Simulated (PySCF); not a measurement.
C3H9O2Si, charge -1, singlet, at a GFN2-xTB geometry (a state made from the parent by changing its charge), with bond 15-5 at 1.3 times its length; B3LYP/STO-3G (PySCF).

Input for PySCF:
```python
from pyscf import gto, scf, dft

mol = gto.M(
    atom='''
C     2.254486    0.051206   -0.173814
O     1.077591   -0.591646   -0.463472
Si   -0.354989    0.031936    0.224134
C    -0.940973    1.344833   -1.067991
C    -1.513292   -1.457061   -0.104395
O    -0.218049    0.544076    1.671027
H     2.285903    0.365710    0.875446
H     3.099444   -0.623487   -0.370330
H     2.384794    0.953634   -0.793105
H    -1.953180    1.675169   -0.844180
H    -0.934258    0.974354   -2.091296
H    -0.301746    2.225858   -1.034066
H    -1.304635   -2.267005    0.589039
H    -2.543519   -1.148820    0.059494
H    -1.418821   -1.975442   -1.414424
''',
    basis='sto-3g',
    charge=-1,
    spin=0,
    verbose=4,
)

mf = dft.RKS(mol)
mf.xc = 'b3lyp'
mf.init_guess = '1e'
mf.kernel()
```

What the program printed (banner, timings and long lists left out):

```
PySCF version 2.14.0

[INPUT] verbose = 4
[INPUT] num. atoms = 15
[INPUT] num. electrons = 58
[INPUT] charge = -1
[INPUT] spin (= nelec alpha-beta = 2S) = 0
[INPUT] symmetry False subgroup None
[INPUT] Mole.unit = angstrom
[INPUT] Symbol           X                Y                Z      unit          X                Y                Z       unit  Magmom
[...]
nuclear repulsion = 322.594236155007
number of shells = 29
number of NR pGTOs = 129
number of NR cGTOs = 43
basis = sto-3g
ecp = {}

******** <class 'pyscf.dft.rks.RKS'> ********
method = RKS
initial guess = 1e
damping factor = 0
level_shift factor = 0
DIIS = <class 'pyscf.scf.diis.CDIIS'>
diis_start_cycle = 1
diis_space = 8
diis_damp = 0
SCF conv_tol = 1e-09
SCF conv_tol_grad = None
SCF max_cycles = 50
direct_scf = True
direct_scf_tol = 1e-13
XC library pyscf.dft.libxc version 7.1.2
    S. Lehtola, C. Steigemann, M. J. T. Oliveira, and M. A. L. Marques,  SoftwareX 7, 1–5 (2018)
XC functionals = b3lyp
    P. J. Stephens, F. J. Devlin, C. F. Chabalowski, and M. J. Frisch,  J. Phys. Chem. 98, 11623 (1994)
radial grids:
    Treutler-Ahlrichs [JCP 102, 346 (1995); DOI:10.1063/1.469408] (M4) radial grids

becke partition: Becke, JCP 88, 2547 (1988); DOI:10.1063/1.454033
pruning grids: <function nwchem_prune>
grids dens level: 3
symmetrized grids: False
atomic radii adjust function: <function treutler_atomic_radii_adjust>
small_rho_cutoff = 0
Set gradient conv threshold to 3.16228e-05
Initial guess from hcore.
[...]
tot grids = 177976
init E= -528.982716115598
[...]
cycle= 1 E= -510.232125230668  delta_E= 18.8  |g|= 6.36  |ddm|= 20.6
[...]
cycle= 2 E= -510.829490907168  delta_E= -0.597  |g|= 2.11  |ddm|= 20.3
[...]
cycle= 3 E= -497.681928453487  delta_E= 13.1  |g|= 4.96  |ddm|= 22.3
[...]
cycle= 4 E= -503.762395210817  delta_E= -6.08  |g|= 4.09  |ddm|= 3.02
[...]
cycle= 5 E= -504.844866755404  delta_E= -1.08  |g|= 5.15  |ddm|= 1.79
[...]
cycle= 6 E= -505.103937346494  delta_E= -0.259  |g|= 5.41  |ddm|= 0.752
[...]
cycle= 7 E= -507.816302951622  delta_E= -2.71  |g|= 5.54  |ddm|= 1.47
[...]
cycle= 8 E= -506.422097471098  delta_E= 1.39  |g|=  5.5  |ddm|= 0.911
[...]
cycle= 9 E= -506.479957685308  delta_E= -0.0579  |g|= 5.52  |ddm|= 0.219
[...]
cycle= 10 E= -504.948876836239  delta_E= 1.53  |g|= 5.55  |ddm|= 2.39
[...]
cycle= 11 E= -511.015719894173  delta_E= -6.07  |g|= 2.28  |ddm|= 22.3
[...]
cycle= 12 E= -506.814210554773  delta_E=  4.2  |g|=  5.5  |ddm|= 22.3
[...]
[...]
cycle= 19 E= -504.864169803058  delta_E= -1.61  |g|= 5.14  |ddm|= 0.887
[...]
cycle= 20 E= -511.031148030788  delta_E= -6.17  |g|= 2.26  |ddm|= 22.3
[...]
cycle= 21 E= -502.46109039643  delta_E= 8.57  |g|= 5.25  |ddm|= 22.2
[...]
cycle= 22 E= -516.32279536716  delta_E= -13.9  |g|= 4.42  |ddm|= 5.88
[...]
cycle= 23 E= -508.013506298644  delta_E= 8.31  |g|=    4  |ddm|= 4.02
[...]
cycle= 24 E= -511.480428049259  delta_E= -3.47  |g|= 5.09  |ddm|= 4.35
[...]
cycle= 25 E= -511.24281095969  delta_E= 0.238  |g|= 4.89  |ddm|= 0.635
[...]
cycle= 26 E= -513.537509227266  delta_E= -2.29  |g|= 5.12  |ddm|= 1.68
[...]
cycle= 27 E= -514.419433213999  delta_E= -0.882  |g|= 5.09  |ddm|= 0.681
[...]
cycle= 28 E= -514.11170479017  delta_E= 0.308  |g|= 5.07  |ddm|= 0.53
[...]
cycle= 29 E= -511.033267953179  delta_E= 3.08  |g|= 2.29  |ddm|= 22.1
[...]
cycle= 30 E= -513.654934894443  delta_E= -2.62  |g|= 5.13  |ddm|= 22.2
[...]
cycle= 31 E= -514.542950790157  delta_E= -0.888  |g|= 5.05  |ddm|= 0.689
[...]
cycle= 32 E= -506.331797528413  delta_E= 8.21  |g|= 4.35  |ddm|=    4
[...]
cycle= 33 E= -513.66510517621  delta_E= -7.33  |g|= 4.92  |ddm|= 3.38
[...]
cycle= 34 E= -505.569574526287  delta_E=  8.1  |g|= 5.64  |ddm|= 4.65
[...]
cycle= 35 E= -507.698442112026  delta_E= -2.13  |g|= 5.55  |ddm|= 1.06
[...]
cycle= 36 E= -505.624521486576  delta_E= 2.07  |g|= 5.23  |ddm|= 2.49
[...]
cycle= 37 E= -506.432816628078  delta_E= -0.808  |g|=  5.5  |ddm|= 1.67
[...]
cycle= 38 E= -511.070523709506  delta_E= -4.64  |g|= 2.32  |ddm|= 22.3
[...]
cycle= 39 E= -506.813547337841  delta_E= 4.26  |g|=  5.6  |ddm|= 22.3
[...]
cycle= 40 E= -506.703924016098  delta_E= 0.11  |g|= 5.55  |ddm|= 0.643
[...]
cycle= 41 E= -503.826156171396  delta_E= 2.88  |g|=  4.6  |ddm|= 3.23
[...]
cycle= 42 E= -505.429620958937  delta_E= -1.6  |g|= 4.55  |ddm|= 0.876
[...]
cycle= 43 E= -511.279128460581  delta_E= -5.85  |g|= 5.17  |ddm|= 3.47
[...]
cycle= 44 E= -509.094122059356  delta_E= 2.19  |g|= 5.36  |ddm|= 2.55
[...]
cycle= 45 E= -506.080144657263  delta_E= 3.01  |g|=  4.4  |ddm|= 1.85
[...]
cycle= 46 E= -506.627958090595  delta_E= -0.548  |g|= 5.55  |ddm|= 2.68
[...]
cycle= 47 E= -511.038254191919  delta_E= -4.41  |g|= 2.29  |ddm|= 22.3
[...]
cycle= 48 E= -505.876823077153  delta_E= 5.16  |g|= 5.33  |ddm|= 22.3
[...]
cycle= 49 E= -506.576730416686  delta_E= -0.7  |g|= 5.51  |ddm|= 0.731
[...]
cycle= 50 E= -507.99815484533  delta_E= -1.42  |g|=  5.5  |ddm|= 0.767
SCF not converged.
SCF energy = -507.99815484533
```

Convergence was not reached.
